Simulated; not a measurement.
Rf+, configuration [Rn] 5f14 6d2 7s1 (not the ground configuration).

Calculated with a radial shooting solver on a logarithmic mesh with Libxc functionals: Dirac Kohn-Sham, PBE, spin-unpolarised, spherical densities, finite nucleus; open shells fill j = l - 1/2 first; Fermi nuclear charge, rms radius 5.95 fm (estimated from 0.836 A^(1/3) + 0.57 fm).

Energy parts (hartree):
| part | energy |
|---|---|
| total | -38712.7036 |
| kinetic | 51354.2925 |
| electron-nucleus | -103588.4869 |
| Hartree | 14127.0468 |
| exchange-correlation | -605.5560 |

Orbitals (lengths in bohr, moments of r in powers of bohr; r(max) is where P^2 peaks; r(90%) holds 90 % of the orbital's charge):
orbital,occ.,eigenvalue (hartree),r(90%),<r>,r(max),small-component weight
1s1/2,2,-5774.329,0.0212,0.01125,0.006357,1.71e-01
2s1/2,2,-1133.028,0.0741,0.04625,0.03978,4.13e-02
2p1/2,2,-1099.611,0.0632,0.03662,0.02712,4.17e-02
2p3/2,4,-835.3242,0.0792,0.04863,0.03777,3.32e-02
3s1/2,2,-296.9495,0.180,0.1214,0.1133,1.44e-02
3p1/2,2,-281.0902,0.172,0.1130,0.1039,1.44e-02
3p3/2,4,-218.2844,0.202,0.1344,0.1247,1.19e-02
3d3/2,4,-193.4052,0.179,0.1151,0.09487,1.18e-02
3d5/2,6,-181.7383,0.187,0.1211,0.1002,1.12e-02
4s1/2,2,-81.06545,0.374,0.2612,0.2510,5.48e-03
4p1/2,2,-73.53778,0.374,0.2575,0.2457,5.40e-03
4p3/2,4,-56.19140,0.429,0.2977,0.2845,4.42e-03
4d3/2,4,-44.37398,0.429,0.2903,0.2708,4.20e-03
4d5/2,6,-41.37243,0.444,0.3016,0.2813,3.98e-03
4f5/2,6,-25.80542,0.433,0.2826,0.2329,3.63e-03
4f7/2,8,-24.95258,0.440,0.2879,0.2374,3.54e-03
5s1/2,2,-19.35854,0.741,0.5260,0.5066,1.96e-03
5p1/2,2,-16.15810,0.766,0.5391,0.5146,1.86e-03
5p3/2,4,-11.51154,0.883,0.6223,0.5905,1.47e-03
5d3/2,4,-6.83787,0.975,0.6731,0.6197,1.24e-03
5d5/2,6,-6.15911,1.02,0.7007,0.6428,1.16e-03
6s1/2,2,-3.05191,1.63,1.145,1.049,4.90e-04
6p1/2,2,-2.05653,1.82,1.262,1.126,4.01e-04
6p3/2,4,-1.30906,2.24,1.540,1.345,2.66e-04
5f5/2,6,-0.93048,1.46,0.9299,0.7351,6.91e-04
5f7/2,8,-0.82094,1.52,0.9604,0.7509,6.55e-04
7s1/2,1,-0.43041,4.50,3.101,2.692,6.18e-05
6d3/2,2,-0.32956,3.83,2.440,1.847,1.00e-04
6d5/2,0,-0.29231,4.15,2.638,1.985,8.44e-05

The highest occupied level is 6d3/2 at -8.968 eV. Summed over all electrons, <r^2> = 69.15 bohr^2, which gives a Langevin (diamagnetic) susceptibility term of -54.8 x 10^-6 cm^3/mol.

Cost: the calculation behind this took 0.16 s on one thread (processor not recorded).
